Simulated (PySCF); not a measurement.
A geometry optimisation, step by step.

CH6O2SeSi.
Atom-mapped SMILES: `[CH3:1][O:2][Si@@H:3]([OH:4])[SeH:5]` (hydrogens: H6, H7, H8 on C1; H9 on Si3; H10 on O4; H11 on Se5)

Computed by this run: PBE0-D3(BJ)/def2-SVP geometry optimisation, gas phase in PySCF; density fitting, grid level 1; the optimiser is geomeTRIC in internal coordinates, started from a GFN2-xTB structure with every atom displaced at random (about 0.01 Å). 14 of its 20 geometries are shown. The frame can shift and turn from step to step; on so coarse a grid that alone can change the energy by a few meV, and forces under 0.02 eV/Å are noise.

Step 0: E = -78427.7077 eV, largest atomic force 2.052 eV/Å
```
atom  x, y, z in Å  |  force x, y, z in eV/Å
C1     -1.525   -1.024   -0.756   -1.026   1.691  -0.547
O2     -0.989    0.232   -0.435   -1.152  -0.467   0.192
Si3     0.523    0.707   -0.663    1.759  -0.099   0.695
O4      0.804    2.062    0.186   -0.296   0.935   1.270
Se5     1.885   -1.016    0.064   -1.100  -0.789  -0.017
H6     -0.916   -1.815   -0.410    0.932  -1.377   0.572
H7     -1.657   -1.091   -1.842   -0.076  -0.276  -0.237
H8     -2.505   -1.058   -0.283   -0.345  -0.348   0.099
H9      0.891    1.075   -1.994    0.122   0.174  -1.142
H10     0.446    2.147    1.095    0.374  -0.190  -0.844
H11     3.080   -0.244    0.143    0.809   0.745  -0.040
```

Step 1: E = -78427.9192 eV, largest atomic force 0.475 eV/Å
```
atom  x, y, z in Å  |  force x, y, z in eV/Å
C1     -1.569   -0.998   -0.755    0.372  -0.215   0.202
O2     -1.012    0.244   -0.428    0.043   0.100  -0.042
Si3     0.547    0.754   -0.651   -0.097  -0.216   0.035
O4      0.840    2.098    0.256    0.008  -0.019  -0.378
Se5     1.828   -1.039   -0.006    0.352   0.301   0.043
H6     -0.943   -1.844   -0.376   -0.256   0.256  -0.137
H7     -1.687   -1.121   -1.844   -0.012  -0.008  -0.068
H8     -2.560   -1.076   -0.288   -0.059  -0.001   0.027
H9      0.824    1.148   -2.052    0.005   0.062   0.010
H10     0.721    1.997    1.200   -0.041  -0.021   0.358
H11     3.051   -0.191    0.048   -0.315  -0.238  -0.051
```

Step 3: E = -78427.9334 eV, largest atomic force 0.051 eV/Å
```
atom  x, y, z in Å  |  force x, y, z in eV/Å
C1     -1.574   -0.997   -0.749   -0.029   0.007  -0.017
O2     -1.006    0.240   -0.426    0.029  -0.011   0.008
Si3     0.554    0.737   -0.643   -0.024   0.004  -0.011
O4      0.831    2.088    0.257   -0.009   0.003   0.045
Se5     1.865   -1.025    0.015   -0.036  -0.018   0.028
H6     -0.983   -1.844   -0.357    0.016  -0.015   0.012
H7     -1.677   -1.129   -1.841   -0.001   0.001   0.007
H8     -2.578   -1.052   -0.302    0.002   0.006  -0.007
H9      0.834    1.144   -2.040    0.012   0.002   0.002
H10     0.707    1.997    1.208    0.007   0.003  -0.032
H11     3.069   -0.185   -0.018    0.034   0.018  -0.034
```

Step 4: E = -78427.9375 eV, largest atomic force 0.181 eV/Å
```
atom  x, y, z in Å  |  force x, y, z in eV/Å
C1     -1.577   -0.999   -0.741   -0.122   0.098  -0.091
O2     -1.003    0.236   -0.418   -0.035  -0.047   0.044
Si3     0.555    0.731   -0.626    0.040   0.110  -0.030
O4      0.820    2.091    0.265   -0.026   0.004  -0.008
Se5     1.878   -1.009    0.050   -0.025  -0.048   0.026
H6     -1.008   -1.844   -0.323    0.077  -0.110   0.053
H7     -1.654   -1.143   -1.834    0.017  -0.001   0.017
H8     -2.595   -1.036   -0.323    0.021   0.008   0.006
H9      0.847    1.133   -2.024    0.013  -0.012   0.009
H10     0.691    2.010    1.216    0.008  -0.007  -0.005
H11     3.087   -0.195   -0.138    0.032   0.007  -0.023
```

Step 6: E = -78427.9433 eV, largest atomic force 0.094 eV/Å
```
atom  x, y, z in Å  |  force x, y, z in eV/Å
C1     -1.572   -1.006   -0.725   -0.036   0.047  -0.054
O2     -0.998    0.224   -0.386   -0.051  -0.027   0.062
Si3     0.553    0.738   -0.597    0.063   0.067  -0.020
O4      0.783    2.123    0.265   -0.037   0.001  -0.036
Se5     1.895   -0.973    0.117   -0.002  -0.009  -0.007
H6     -1.019   -1.856   -0.290    0.025  -0.044   0.016
H7     -1.618   -1.151   -1.819    0.009  -0.003   0.005
H8     -2.602   -1.032   -0.336    0.011   0.000   0.010
H9      0.863    1.109   -1.999    0.005  -0.016   0.002
H10     0.658    2.059    1.218    0.009  -0.005   0.018
H11     3.097   -0.262   -0.345    0.003  -0.009   0.004
```

Step 7: E = -78427.9454 eV, largest atomic force 0.059 eV/Å
```
atom  x, y, z in Å  |  force x, y, z in eV/Å
C1     -1.564   -1.014   -0.713    0.051  -0.030  -0.001
O2     -0.992    0.210   -0.346   -0.018   0.011   0.049
Si3     0.550    0.747   -0.578    0.025  -0.025  -0.009
O4      0.748    2.156    0.252   -0.017   0.002  -0.007
Se5     1.912   -0.940    0.163    0.005   0.022  -0.020
H6     -1.002   -1.874   -0.302   -0.023   0.037  -0.019
H7     -1.610   -1.132   -1.810   -0.008   0.000  -0.008
H8     -2.590   -1.052   -0.320   -0.006  -0.006   0.001
H9      0.860    1.084   -1.988   -0.006  -0.009  -0.009
H10     0.638    2.108    1.207    0.007   0.002   0.007
H11     3.091   -0.320   -0.461   -0.010  -0.003   0.016
```

Step 9: E = -78427.9496 eV, largest atomic force 0.112 eV/Å
```
atom  x, y, z in Å  |  force x, y, z in eV/Å
C1     -1.554   -1.032   -0.714    0.047  -0.063   0.007
O2     -0.985    0.160   -0.247    0.074   0.017  -0.021
Si3     0.533    0.735   -0.561   -0.079  -0.076   0.023
O4      0.703    2.187    0.195    0.035   0.018   0.023
Se5     1.949   -0.885    0.222   -0.005   0.024   0.007
H6     -0.932   -1.915   -0.470   -0.031   0.055  -0.005
H7     -1.701   -1.014   -1.809   -0.012   0.005  -0.001
H8     -2.536   -1.161   -0.237   -0.011  -0.005  -0.006
H9      0.787    1.000   -1.998   -0.016   0.011  -0.006
H10     0.660    2.178    1.157    0.002  -0.001  -0.010
H11     3.117   -0.279   -0.434   -0.002   0.016  -0.010
```

Step 10: E = -78427.9505 eV, largest atomic force 0.084 eV/Å
```
atom  x, y, z in Å  |  force x, y, z in eV/Å
C1     -1.552   -1.040   -0.714    0.014  -0.031   0.000
O2     -0.983    0.142   -0.223    0.060   0.008  -0.022
Si3     0.526    0.729   -0.556   -0.071  -0.041   0.017
O4      0.696    2.191    0.181    0.027   0.012   0.017
Se5     1.964   -0.866    0.232   -0.001   0.010   0.009
H6     -0.919   -1.924   -0.512   -0.012   0.022   0.002
H7     -1.725   -0.988   -1.804   -0.003   0.002   0.004
H8     -2.523   -1.194   -0.221   -0.004  -0.002  -0.003
H9      0.758    0.978   -2.000   -0.013   0.010  -0.003
H10     0.674    2.191    1.144    0.002  -0.004  -0.007
H11     3.124   -0.245   -0.424    0.003   0.014  -0.013
```

Step 12: E = -78427.9513 eV, largest atomic force 0.063 eV/Å
```
atom  x, y, z in Å  |  force x, y, z in eV/Å
C1     -1.547   -1.065   -0.704   -0.044   0.045   0.000
O2     -0.980    0.108   -0.188   -0.025  -0.019   0.019
Si3     0.507    0.722   -0.554    0.023   0.055  -0.022
O4      0.686    2.191    0.169   -0.023  -0.011  -0.009
Se5     2.000   -0.826    0.217    0.006  -0.014  -0.006
H6     -0.905   -1.946   -0.534    0.027  -0.044   0.003
H7     -1.739   -0.983   -1.789    0.013  -0.008   0.002
H8     -2.511   -1.241   -0.202    0.010   0.002   0.005
H9      0.687    0.967   -2.006    0.002   0.001   0.005
H10     0.712    2.194    1.132    0.006  -0.006   0.009
H11     3.130   -0.148   -0.437    0.005  -0.001  -0.005
```

Step 13: E = -78427.9513 eV, largest atomic force 0.108 eV/Å
```
atom  x, y, z in Å  |  force x, y, z in eV/Å
C1     -1.539   -1.087   -0.684   -0.019   0.043   0.005
O2     -0.977    0.089   -0.167   -0.069  -0.024   0.035
Si3     0.492    0.729   -0.554    0.079   0.065  -0.034
O4      0.667    2.197    0.172   -0.042  -0.011  -0.015
Se5     2.027   -0.792    0.187   -0.003  -0.017  -0.019
H6     -0.897   -1.966   -0.501    0.021  -0.036   0.002
H7     -1.715   -1.011   -1.772    0.009  -0.008  -0.002
H8     -2.508   -1.259   -0.194    0.008   0.000   0.005
H9      0.639    0.982   -2.010    0.004  -0.003   0.005
H10     0.727    2.193    1.132    0.008  -0.004   0.013
H11     3.126   -0.102   -0.505    0.003  -0.006   0.005
```

Step 15: E = -78427.9520 eV, largest atomic force 0.032 eV/Å
```
atom  x, y, z in Å  |  force x, y, z in eV/Å
C1     -1.525   -1.100   -0.666    0.024  -0.020   0.007
O2     -0.980    0.089   -0.163   -0.012   0.008  -0.003
Si3     0.480    0.746   -0.564    0.015  -0.016   0.001
O4      0.645    2.205    0.181   -0.006   0.003   0.005
Se5     2.024   -0.785    0.140   -0.003   0.008  -0.004
H6     -0.881   -1.973   -0.453   -0.009   0.014  -0.002
H7     -1.681   -1.051   -1.758   -0.003   0.000  -0.001
H8     -2.501   -1.268   -0.188   -0.004  -0.003  -0.001
H9      0.613    1.016   -2.017   -0.004   0.006   0.000
H10     0.723    2.185    1.140    0.002   0.002  -0.001
H11     3.123   -0.090   -0.548    0.000  -0.001  -0.001
```

Step 16: E = -78427.9520 eV, largest atomic force 0.025 eV/Å
```
atom  x, y, z in Å  |  force x, y, z in eV/Å
C1     -1.517   -1.111   -0.656    0.018  -0.017   0.004
O2     -0.982    0.086   -0.160   -0.011   0.011  -0.004
Si3     0.472    0.754   -0.568    0.009  -0.014   0.001
O4      0.634    2.208    0.186   -0.004   0.001   0.004
Se5     2.027   -0.774    0.117    0.000   0.004   0.002
H6     -0.872   -1.979   -0.424   -0.006   0.009  -0.003
H7     -1.659   -1.076   -1.751   -0.003   0.001  -0.001
H8     -2.498   -1.278   -0.189   -0.002  -0.002  -0.001
H9      0.592    1.035   -2.020   -0.002   0.004  -0.001
H10     0.725    2.181    1.145    0.001   0.002  -0.002
H11     3.119   -0.072   -0.576   -0.001   0.000  -0.001
```

Step 18: E = -78427.9519 eV, largest atomic force under 0.02 eV/Å
```
atom  x, y, z in Å  |  force x, y, z in eV/Å
C1     -1.506   -1.122   -0.654   -0.007   0.000  -0.001
O2     -0.987    0.084   -0.163    0.002   0.005  -0.009
Si3     0.464    0.760   -0.568   -0.009   0.001   0.005
O4      0.617    2.214    0.189    0.002  -0.002   0.001
Se5     2.027   -0.762    0.113    0.002  -0.001   0.004
H6     -0.854   -1.981   -0.412    0.006  -0.005   0.000
H7     -1.642   -1.095   -1.750    0.001   0.000   0.001
H8     -2.489   -1.295   -0.191    0.003  -0.001   0.001
H9      0.582    1.047   -2.019    0.002  -0.001   0.001
H10     0.714    2.186    1.147   -0.001   0.000  -0.001
H11     3.114   -0.062   -0.589   -0.001   0.003   0.000
```

Step 19: E = -78427.9519 eV, largest atomic force under 0.02 eV/Å
```
atom  x, y, z in Å  |  force x, y, z in eV/Å
C1     -1.503   -1.125   -0.655   -0.010   0.005   0.000
O2     -0.989    0.083   -0.165    0.002   0.002  -0.009
Si3     0.463    0.761   -0.568   -0.007   0.006   0.005
O4      0.613    2.215    0.190    0.000  -0.001  -0.001
Se5     2.027   -0.758    0.117    0.002  -0.002   0.002
H6     -0.849   -1.981   -0.414    0.007  -0.007   0.000
H7     -1.640   -1.099   -1.751    0.002  -0.001   0.001
H8     -2.486   -1.302   -0.193    0.003  -0.001   0.001
H9      0.583    1.047   -2.019    0.003  -0.002   0.001
H10     0.709    2.188    1.147   -0.001  -0.001   0.000
H11     3.112   -0.057   -0.585    0.000   0.002   0.000
```

Task: Summarise the path.

Result: The energy falls by 23.56 kJ/mol from step 0 to step 19; nine tenths of that is first reached at step 2. It never rises by more than 0.2 meV. The largest force goes from 2.052 to under 0.02 eV/Å. Among the bonds Si3–H9 changes most, from 1.430 to 1.484 Å; the atoms move by 0.207 Å rms after alignment.

Task: Follow the three bonds and two angles with the largest change from start to end.

Result: 
```json
{"step": "0", "E above end (kJ/mol)": "23.56", "largest force (eV/Å)": "2.052", "Si3–H9 (Å)": "1.430", "O2–Si3 (Å)": "1.601", "C1–H6 (Å)": "1.056", "O2–Si3–H9 (°)": "116.9", "Si3–Se5–H11 (°)": "96.2"}
{"step": "1", "E above end (kJ/mol)": "3.15", "largest force (eV/Å)": "0.475", "Si3–H9 (Å)": "1.481", "O2–Si3 (Å)": "1.655", "C1–H6 (Å)": "1.118", "O2–Si3–H9 (°)": "112.7", "Si3–Se5–H11 (°)": "91.3"}
{"step": "2", "E above end (kJ/mol)": "1.98", "largest force (eV/Å)": "0.081", "Si3–H9 (Å)": "1.482", "O2–Si3 (Å)": "1.652", "C1–H6 (Å)": "1.108", "O2–Si3–H9 (°)": "112.7", "Si3–Se5–H11 (°)": "91.5"}
{"step": "3", "E above end (kJ/mol)": "1.79", "largest force (eV/Å)": "0.051", "Si3–H9 (Å)": "1.482", "O2–Si3 (Å)": "1.651", "C1–H6 (Å)": "1.105", "O2–Si3–H9 (°)": "112.7", "Si3–Se5–H11 (°)": "91.3"}
{"step": "4", "E above end (kJ/mol)": "1.39", "largest force (eV/Å)": "0.181", "Si3–H9 (Å)": "1.483", "O2–Si3 (Å)": "1.648", "C1–H6 (Å)": "1.101", "O2–Si3–H9 (°)": "112.8", "Si3–Se5–H11 (°)": "91.0"}
{"step": "5", "E above end (kJ/mol)": "1.09", "largest force (eV/Å)": "0.176", "Si3–H9 (Å)": "1.483", "O2–Si3 (Å)": "1.647", "C1–H6 (Å)": "1.101", "O2–Si3–H9 (°)": "113.0", "Si3–Se5–H11 (°)": "90.9"}
{"step": "6", "E above end (kJ/mol)": "0.83", "largest force (eV/Å)": "0.094", "Si3–H9 (Å)": "1.483", "O2–Si3 (Å)": "1.648", "C1–H6 (Å)": "1.103", "O2–Si3–H9 (°)": "113.3", "Si3–Se5–H11 (°)": "91.1"}
{"step": "7", "E above end (kJ/mol)": "0.63", "largest force (eV/Å)": "0.059", "Si3–H9 (Å)": "1.483", "O2–Si3 (Å)": "1.649", "C1–H6 (Å)": "1.106", "O2–Si3–H9 (°)": "113.8", "Si3–Se5–H11 (°)": "91.6"}
{"step": "8", "E above end (kJ/mol)": "0.51", "largest force (eV/Å)": "0.081", "Si3–H9 (Å)": "1.483", "O2–Si3 (Å)": "1.650", "C1–H6 (Å)": "1.107", "O2–Si3–H9 (°)": "113.8", "Si3–Se5–H11 (°)": "91.9"}
{"step": "9", "E above end (kJ/mol)": "0.22", "largest force (eV/Å)": "0.112", "Si3–H9 (Å)": "1.483", "O2–Si3 (Å)": "1.654", "C1–H6 (Å)": "1.107", "O2–Si3–H9 (°)": "113.7", "Si3–Se5–H11 (°)": "92.7"}
{"step": "10", "E above end (kJ/mol)": "0.14", "largest force (eV/Å)": "0.084", "Si3–H9 (Å)": "1.484", "O2–Si3 (Å)": "1.653", "C1–H6 (Å)": "1.106", "O2–Si3–H9 (°)": "113.5", "Si3–Se5–H11 (°)": "92.7"}
{"step": "11", "E above end (kJ/mol)": "0.07", "largest force (eV/Å)": "0.045", "Si3–H9 (Å)": "1.484", "O2–Si3 (Å)": "1.651", "C1–H6 (Å)": "1.104", "O2–Si3–H9 (°)": "113.0", "Si3–Se5–H11 (°)": "92.5"}
{"step": "12", "E above end (kJ/mol)": "0.06", "largest force (eV/Å)": "0.063", "Si3–H9 (Å)": "1.484", "O2–Si3 (Å)": "1.650", "C1–H6 (Å)": "1.103", "O2–Si3–H9 (°)": "112.8", "Si3–Se5–H11 (°)": "92.3"}
{"step": "13", "E above end (kJ/mol)": "0.05", "largest force (eV/Å)": "0.108", "Si3–H9 (Å)": "1.485", "O2–Si3 (Å)": "1.648", "C1–H6 (Å)": "1.104", "O2–Si3–H9 (°)": "112.7", "Si3–Se5–H11 (°)": "92.1"}
{"step": "14", "E above end (kJ/mol)": "0.01", "largest force (eV/Å)": "0.072", "Si3–H9 (Å)": "1.484", "O2–Si3 (Å)": "1.649", "C1–H6 (Å)": "1.105", "O2–Si3–H9 (°)": "112.8", "Si3–Se5–H11 (°)": "92.2"}
{"step": "15", "E above end (kJ/mol)": "-0.02", "largest force (eV/Å)": "0.032", "Si3–H9 (Å)": "1.484", "O2–Si3 (Å)": "1.651", "C1–H6 (Å)": "1.105", "O2–Si3–H9 (°)": "112.9", "Si3–Se5–H11 (°)": "92.5"}
{"step": "16", "E above end (kJ/mol)": "-0.01", "largest force (eV/Å)": "0.025", "Si3–H9 (Å)": "1.484", "O2–Si3 (Å)": "1.651", "C1–H6 (Å)": "1.105", "O2–Si3–H9 (°)": "112.9", "Si3–Se5–H11 (°)": "92.6"}
{"step": "17", "E above end (kJ/mol)": "0.00", "largest force (eV/Å)": "under 0.02", "Si3–H9 (Å)": "1.484", "O2–Si3 (Å)": "1.651", "C1–H6 (Å)": "1.105", "O2–Si3–H9 (°)": "112.9", "Si3–Se5–H11 (°)": "92.6"}
{"step": "18", "E above end (kJ/mol)": "0.00", "largest force (eV/Å)": "under 0.02", "Si3–H9 (Å)": "1.484", "O2–Si3 (Å)": "1.652", "C1–H6 (Å)": "1.105", "O2–Si3–H9 (°)": "112.9", "Si3–Se5–H11 (°)": "92.6"}
{"step": "19", "E above end (kJ/mol)": "0.00", "largest force (eV/Å)": "under 0.02", "Si3–H9 (Å)": "1.484", "O2–Si3 (Å)": "1.652", "C1–H6 (Å)": "1.105", "O2–Si3–H9 (°)": "112.9", "Si3–Se5–H11 (°)": "92.6"}
```

What follows is the cost of the whole optimisation. On one thread, Arm Neoverse N1 (aarch64), shared host with 64 logical CPUs at a one-minute load of 60, this took 3.6 min wall and 0.51 GiB of memory at its peak.
